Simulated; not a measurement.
`O[SiH2][SiH3]` + `CN[SiH3]` → `CN([SiH3])[SiH2]O` + SiH₄  (cleavage of the Si–Si bond)

Isolated molecules relaxed with PBE0-D4/def2-TZVP; ΔE leaves out vibrations. CCSD(T)/CBS is the MP2 limit (def2-TZVPP, def2-QZVPP) plus CCSD(T) − MP2 in def2-TZVPP, frozen cores. This one scheme is used for every species. Functionals use def2-TZVPP. Each species was taken in one conformer, which may not be the lowest.

| level | ΔE (kcal/mol) | difference from CCSD(T)/CBS |
| --- | --- | --- |
| PBE-D4 | -15.6 | 4.9 |
| r2SCAN | -18.1 | 2.4 |
| PBE0 | -15.7 | 4.8 |
| MP2/def2-TZVPP | -23.1 | -2.6 |
| SCS-MP2/def2-TZVPP | -22.7 | -2.2 |
| CCSD/def2-TZVPP | -20.8 | -0.3 |
| MP2/def2-QZVPP | -22.9 | -2.4 |
| SCS-MP2/def2-QZVPP | -22.5 | -2.0 |
| HF/CBS(def2) | -20.9 | -0.4 |
| CCSD/CBS(def2) | -20.3 | 0.2 |
| CCSD(T)/CBS | -20.5 | 0 |

Largest T1 diagnostic among the species: 0.012.

The D4 term adds −2.1 kcal/mol with B3LYP and −1.2 kcal/mol with PBE0; it sums over pairs of atoms, weighted by their polarisabilities, and B3LYP, whose exchange is more repulsive, gets the larger term. From PBE to PBE0 (25 % exact exchange), in def2-TZVPP and without D4, ΔE moves by −1.4 kcal/mol.

B3LYP here is the variant with VWN-RPA as its local correlation; programs differ in this.

CCSD(T)/CBS has its own doubt, a few kJ/mol and more with outer-core shells, so smaller differences from it don't rank the levels.

Wall times of runs on species here (5 to 14 atoms): PBE-D4/def2-TZVPP single point (4 runs), 0.6 to 7 s each on 2 threads, plus one NVIDIA H100 GPU for one of the runs; PBE0-D4/def2-TZVP vibrational analysis (3 runs), 9 s to 2.8 min each on 2 threads. The processor was AMD EPYC 7R13 (where recorded). Some hosts and some GPUs were shared, and the program was a development build.
